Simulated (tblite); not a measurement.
Compound: C7H12O (charge +1 and doublet state).
Cartesian coordinates in Å at the GFN2-xTB level; atoms count from 1:
```xyz
20
C7H12O angstrom
C     -3.032    0.850    0.560
C     -2.146    0.039   -0.020
C     -0.861    0.484   -0.622
C      0.301   -0.246    0.068
C      0.409   -1.720   -0.280
C      1.612    0.395   -0.502
C      2.622    0.647    0.569
O      1.730    0.613   -1.658
H     -2.819    1.886    0.775
H     -4.021    0.509    0.823
H     -2.348   -1.023   -0.100
H     -0.820    0.246   -1.690
H     -0.763    1.567   -0.520
H      0.256   -0.105    1.151
H      1.302   -2.172    0.148
H      0.419   -1.872   -1.357
H     -0.441   -2.255    0.145
H      3.570    0.913    0.104
H      2.746   -0.221    1.212
H      2.279    1.477    1.189
```

Computed with GFN2-xTB (tblite): harmonic, unscaled wavenumbers at the GFN2-xTB geometry, gas phase. Errors from tens to a few hundred cm⁻¹ against measured bands are possible. One conformer, not necessarily the lowest. Open shells enter through the occupations alone, without spin polarisation, and single modes of such species can be off by tens of per cent.

Harmonic wavenumbers (cm⁻¹): 46.2, 59.2, 77.8, 106.6, 167.4, 200.3, 244.3, 293.5, 306.8, 383.7, 457.1, 557.7, 569.0, 581.7, 747.5, 842.7, 890.5, 912.2, 917.6, 939.4, 949.5, 975.9, 1011.2, 1022.7, 1041.1, 1079.7, 1134.9, 1171.3, 1181.2, 1234.7, 1267.1, 1274.4, 1334.8, 1355.6, 1387.5, 1390.7, 1407.4, 1416.7, 1425.2, 1455.7, 1537.0, 1822.9, 2945.6, 2971.8, 2991.9, 2993.2, 3008.8, 3029.0, 3033.0, 3034.7, 3042.0, 3049.7, 3081.8, 3108.9.

A = 3594, B = 1097, C = 1041 MHz; mass 112.089 u (most abundant isotopes); point group C1, symmetry number 1; spin multiplicity 2.

Q: What is the zero-point energy?

A: Half the sum of the wavenumbers: 36734 cm⁻¹ = 105.03 kcal/mol.

Q: Entropy at 350 K, 1 bar (ideal gas, RRHO, classical rotation)?

A: Translation 40.88, rotation 29.23, vibration 36.45, spin (R ln 2) 1.38: S = 107.9 cal/(mol K).

Q: And Cp and H(350 K) − H(0)?

A: Cp = 43.74 cal/(mol K), of which vibrations give 35.79 (their classical limit is 54 R = 107.3); H(350 K) − H(0) = 9.22 kcal/mol without the zero-point energy, 6.44 from vibrations.

Q: How do the functions run with temperature in this model?

A: 
| T (K) | S (cal/(mol K)) | Cp (cal/(mol K)) | H − H(0) (kcal/mol) | G − H(0) (kcal/mol) | ln q(vib) |
| --- | --- | --- | --- | --- | --- |
| 150 | 80.6 | 24.3 | 2.49 | -9.59 | 3.60 |
| 250 | 95.0 | 33.5 | 5.36 | -18.40 | 6.40 |
| 298.15 | 101.4 | 38.4 | 7.09 | -23.13 | 7.70 |
| 400 | 114.1 | 48.7 | 11.54 | -34.11 | 10.40 |
| 600 | 137.2 | 65.1 | 23.02 | -59.28 | 15.58 |
| 900 | 166.8 | 81.1 | 45.14 | -105.01 | 22.96 |

q(vib) and H(0) count from the zero-point level.

Q: Blend soft modes into free rotors: weight 1/[1 + (100 cm⁻¹/ν̃)⁴] for the oscillator and the rest for a rotor with moment μB/(μ + B), μ = h/(8π²ν), B = 10⁻⁴⁴ kg m². What vibrational entropy results?

A: 32.82 cal/(mol K) in place of 36.45, which changes −T·S at 350 K by +1.27 kcal/mol.

Q: Which modes carry the vibrational entropy at 350 K?

A: 46.2 cm⁻¹: 5.29; 59.2 cm⁻¹: 4.80; 77.8 cm⁻¹: 4.26; 106.6 cm⁻¹: 3.64; 167.4 cm⁻¹: 2.77; 200.3 cm⁻¹: 2.43 cal/(mol K); the other 48 give 13.25 together.

Q: What must be added to the electronic energy to get the Gibbs energy at 350 K and 1 bar?

A: ZPE + [H(350 K) − H(0)] − T·S = 105.03 + 9.22 − 37.78 = 76.47 kcal/mol.

Hindered rotation and anharmonicity are outside this model. Other conformers, if any are populated, would add a mixing term that is left out. The structure is chiral; the term R ln 2 for an equal mix with its mirror image is left out.

Run time: the GFN2-xTB harmonic vibrations run behind this (20 atoms in its input) needed 0.71 s on one thread of Arm Neoverse V1. The host was shared, so the time is rough.
